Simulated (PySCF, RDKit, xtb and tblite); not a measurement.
Conformational energy of SMILES c1(C(C)C)cccc(c1)OC. Scanned: dihedral C6–C7–C8–C9; all other coordinates were relaxed at GFN2-xTB. Heavy atoms are numbered in the order of the SMILES COc1cccc(C(C)C)c1, hydrogens after them in the order of the atoms that carry them; the mirror image has the same energies with the sign of each dihedral reversed.

Computed with: UFF // GFN2-xTB (RDKit); GFN2-xTB (xtb and tblite); MMFF94 // GFN2-xTB (RDKit); RMP2/3-21G = PySCF 2.14.0 with restricted MP2 (frozen core)/3-21G // GFN2-xTB.

Energies relative to the lowest point of each profile, in mEh; the last columns give the difference from RMP2:

| φ / ° | UFF | GFN2-xTB | MMFF94 | RMP2/3-21G | UFF − RMP2/3-21G | GFN2-xTB − RMP2/3-21G | MMFF94 − RMP2/3-21G |
|---|---|---|---|---|---|---|---|
| -165 | 11.3 | 4.0 | 5.1 | 4.1 | 7.2 | -0.1 | 1.0 |
| -150 | 12.1 | 4.5 | 5.5 | 4.8 | 7.3 | -0.3 | 0.7 |
| -135 | 9.6 | 3.7 | 4.2 | 3.9 | 5.7 | -0.2 | 0.4 |
| -120 | 6.2 | 2.3 | 2.7 | 2.6 | 3.6 | -0.4 | 0.1 |
| -105 | 3.8 | 1.3 | 1.6 | 1.6 | 2.2 | -0.4 | 0.0 |
| -90 | 2.1 | 0.7 | 0.9 | 1.0 | 1.1 | -0.2 | -0.1 |
| -75 | 0.7 | 0.3 | 0.2 | 0.3 | 0.4 | 0.0 | -0.1 |
| -60 | 0.0 | 0.0 | 0.0 | 0.0 | 0.0 | 0.0 | 0.0 |
| -45 | 1.0 | 0.4 | 0.4 | 0.5 | 0.6 | -0.1 | -0.1 |
| -30 | 2.6 | 0.8 | 1.1 | 1.1 | 1.4 | -0.3 | 0.0 |
| -15 | 4.4 | 1.4 | 1.9 | 1.8 | 2.6 | -0.4 | 0.1 |
| 0 | 7.0 | 2.5 | 3.2 | 2.9 | 4.2 | -0.3 | 0.3 |
| 15 | 10.4 | 4.0 | 4.7 | 4.1 | 6.3 | -0.2 | 0.5 |
| 30 | 12.2 | 4.5 | 5.6 | 4.8 | 7.4 | -0.3 | 0.7 |
| 45 | 10.5 | 3.7 | 4.7 | 3.8 | 6.7 | -0.1 | 0.9 |
| 60 | 6.7 | 2.1 | 3.0 | 2.2 | 4.5 | -0.1 | 0.8 |
| 75 | 3.9 | 1.0 | 1.7 | 1.2 | 2.7 | -0.1 | 0.5 |
| 90 | 2.0 | 0.6 | 0.8 | 0.6 | 1.3 | -0.1 | 0.2 |
| 105 | 0.5 | 0.2 | 0.2 | 0.2 | 0.3 | 0.0 | 0.0 |
| 120 | 0.0 | 0.0 | 0.0 | 0.0 | 0.0 | 0.0 | 0.0 |
| 135 | 0.8 | 0.3 | 0.4 | 0.3 | 0.6 | 0.0 | 0.1 |
| 150 | 2.4 | 0.7 | 1.0 | 0.8 | 1.7 | -0.1 | 0.3 |
| 165 | 4.5 | 1.2 | 2.0 | 1.3 | 3.2 | -0.1 | 0.7 |
| 180 | 7.7 | 2.4 | 3.5 | 2.5 | 5.2 | -0.1 | 1.1 |

UFF is furthest from RMP2/3-21G at 30 (7.4 mEh, above); its mean absolute difference over the points is 3.2 mEh.

GFN2-xTB is furthest from RMP2/3-21G at -15 (-0.4 mEh, below); its mean absolute difference over the points is 0.2 mEh.

MMFF94 is furthest from RMP2/3-21G at 180 (1.1 mEh, above); its mean absolute difference over the points is 0.4 mEh.
